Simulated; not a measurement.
System: C3H6O, charge 0, singlet. C3H6O (SMILES CCC=O).
B3LYP-D3(BJ)/def2-TZVP minimum from the program:
```
C
H 1 1.0974
H 1 1.0974 2 104.64
C 1 1.5046 2 106.76 3 -112.95
O 4 1.2036 1 124.95 2 -124.25
H 4 1.1116 5 120.34 1 -180.00
C 1 1.5207 2 111.77 3 121.15
H 7 1.0900 1 110.90 2 -178.90
H 7 1.0900 8 107.31 1 121.26
H 7 1.0903 8 108.46 9 116.98
```

Total energies in cc-pVDZ, 24 correlated electrons, 4 frozen orbitals. Radicals and triplets start from unrestricted determinants; spin-orbit coupling is neglected. Correlated methods leave the cores frozen. No relativity.

| method | program | energy (Eh) | minus CCSDT(Q) (mEh) |
|---|---|---|---|
| HF | unnamed code | -191.96791 | 662.62 |
| MP2 | unnamed code | -192.56752 | 63.01 |
| CCSD | unnamed code | -192.60855 | 21.99 |
| CCSD(T) | unnamed code | -192.62813 | 2.41 |
| CCSDT(Q) | unnamed code | -192.63054 | 0.00 |

Rough core times of the program's runs on a shared machine: CCSD(T) under 20 s, CCSDT(Q) 20 min.
